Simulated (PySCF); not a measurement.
A side-by-side comparison of computed properties.

First species: C7H9PS.
Bonds: C1–C2 (aromatic), C2–C3 (aromatic), C3–P4, P4–C5, C5–C6, C6–C7, C3–C8 (aromatic), C8–S9 (aromatic), C1–S9 (aromatic), C5–C7. Hydrogens: H10 on C1; H11 on C2; H12 on P4; H13 on C5; H14, H15 on C6; H16, H17 on C7; H18 on C8.

Second species: C4H5F3O.
Geometry (GFN2-xTB, Å), atoms numbered from 1 in this order:
```
atom  x, y, z in Å
F1     2.4709   -0.0136    1.0685
C2     1.6069   -0.2240    0.0730
F3     2.0185   -1.3331   -0.5696
F4     1.7406    0.7882   -0.7898
C5     0.1677   -0.3926    0.5616
C6    -0.8729   -0.4241   -0.5628
C7    -1.3444    0.9061    0.0367
O8    -0.3659    0.8124    1.0840
H9     0.1578   -1.2142    1.2874
H10   -1.5832   -1.2421   -0.4951
H11   -0.4640   -0.3662   -1.5679
H12   -1.1787    1.7876   -0.5859
H13   -2.3576    0.9160    0.4421
```

Levels: PBE0/pcSseg-1 for dipole moment, HOMO energy, LUMO energy and HOMO–LUMO gap; GFN2-xTB for rotational constant A and rotational constant C. Geometries: GFN2-xTB. All species are isolated and taken at one optimised geometry, non-relativistic unless stated; the electronic structure was computed with PySCF and density fitting.

Dipoles, sizes and rotational constants follow the conformer. The torsions of the flexible species, by atom-mapped SMILES:
- `[cH:1]1[cH:2][c:3]([PH:4][CH:5]2[CH2:6][CH2:7]2)[cH:8][s:9]1`: C2–C3–P4–C5 -144°, C3–P4–C5–C6 -171°
- `[F:1][C:2]([F:3])([F:4])[C@@H:5]1[CH2:6][CH2:7][O:8]1`: F1–C2–C5–C6 171°

Values for the first species:

| Item | Value |
| --- | --- |
| Dipole moment | 1.06 D |
| HOMO energy | -6.47 eV |
| LUMO energy | -0.51 eV |
| HOMO–LUMO gap | 5.96 eV |
| Rotational constant A | 2.966 GHz |
| Rotational constant C | 0.552 GHz |

(1) Estimate the same properties for the second species, and the change in each.

Answers

(1) 
```tsv
property	first	second	second less first
dipole moment	1.06 D	3.10 D	+2.04 D
HOMO energy	-6.47 eV	-7.93 eV	-1.46 eV
LUMO energy	-0.51 eV	1.27 eV	+1.78 eV
HOMO–LUMO gap	5.96 eV	9.20 eV	+3.24 eV
rotational constant A	2.966 GHz	3.769 GHz	+0.803 GHz
rotational constant C	0.552 GHz	1.496 GHz	+0.944 GHz
```

On the first: The dipole matches unit charges of opposite sign 0.22 Å apart (1 e·Å = 4.8032 D).

On the second: A dipole of 3.10 D is allowed in C1, and pure rotational transitions are dipole-allowed. In atomic units the dipole is 1.22 e·bohr (1 au = 2.5417 D).

Cost: of two timed runs behind this (PBE0/pcSseg-1 NMR shielding; inputs of 13 to 18 atoms), the shorter needed 39 s of wall time and the longer 2.4 min, on one thread of Arm Neoverse N1 (where recorded). Some hosts were shared with other jobs.
